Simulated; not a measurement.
Cartesian coordinates in Å:
```
C 2.115 -0.034 0.184
Si 0.495 0.590 0.918
Zn -1.417 -0.087 -0.274
N -2.956 -0.570 -1.126
H 2.139 -1.126 0.163
H 2.244 0.325 -0.839
H 2.965 0.313 0.776
H 0.545 2.082 0.985
H 0.402 0.125 2.335
H -3.277 -0.085 -1.950
H -3.255 -1.532 -1.171
```

The species carries charge 0 and has multiplicity 1.

Question: List the PBE/def2-TZVPP orbital energies in eV. (An estimate is asked.)

Answer: the program gave: Occupied: -9407.12, -1779.17, -1133.70, -999.49, -999.47, -999.42, -379.44, -268.58, -136.91, -125.82, -93.64, -93.64, -93.63, -83.24, -83.18, -83.07, -19.91, -17.20, -12.56, -11.80, -11.69, -11.34, -11.34, -11.32, -10.59, -9.93, -9.88, -8.58, -7.81, -7.75, -6.41, -5.30. Lowest empty: -1.36, -1.17, -0.70, 0.72, 1.21, 1.33, 1.46, 1.89.
